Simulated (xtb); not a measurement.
C2H10Al2O2, singlet, geometry from GFN2-xTB (such geometries of metal compounds can be far from the true shape), atoms displaced at random by about 0.05 Å a coordinate. Base run: xtb 6.7.1 with GFN2-xTB.

xtb was given this input:
```
$ xtb mol.xyz --gfn 2 --opt --json

# file mol.xyz
16

Al     1.36927725    -0.21779778     0.03722768
Al    -1.30645534     0.23963084     0.05497288
O      0.19648339     1.23319036     0.09510447
C      0.58809122     2.63800482     0.14803808
H      1.48921087     2.70482915     0.72522439
H      0.54092796     3.14419119    -0.76786731
H     -0.26820910     2.99612927     0.71456899
H      2.03346623    -0.40541599     1.27996015
H      1.98389919    -0.38687071    -1.44007924
O     -0.12520502    -1.18794184    -0.07328144
C     -0.59220039    -2.59810644    -0.14247573
H     -1.44554766    -2.75416834    -0.75672543
H      0.36955853    -2.99752505    -0.89207189
H     -0.56481717    -3.10019153     0.80486610
H     -1.98929811     0.27552054     1.38591301
H     -2.09724611     0.37595567    -1.31266557
```

Each row names what was changed in the base input (with any setting that the change needs).

```json
[
 {"change": "base", "ΔE vs base (mEh)": "0.000", "optimiser steps": "12"},
 {"change": "alpb = dmso", "ΔE vs base (mEh)": "-20.494", "optimiser steps": "12"},
 {"change": "engine = inertial", "ΔE vs base (mEh)": "0.015", "optimiser steps": "-"},
 {"change": "opt level = tight", "ΔE vs base (mEh)": "-0.002", "optimiser steps": "14"},
 {"change": "opt level = sloppy", "ΔE vs base (mEh)": "0.082", "optimiser steps": "6"},
 {"change": "opt level = lax", "ΔE vs base (mEh)": "0.018", "optimiser steps": "9"},
 {"change": "opt level = extreme", "ΔE vs base (mEh)": "-0.004", "optimiser steps": "24"},
 {"change": "alpb = acetonitrile", "ΔE vs base (mEh)": "-16.314", "optimiser steps": "12"},
 {"change": "opt level = crude", "ΔE vs base (mEh)": "0.150", "optimiser steps": "5"},
 {"change": "engine = lbfgs", "ΔE vs base (mEh)": "-0.001", "optimiser steps": "-"}
]
```
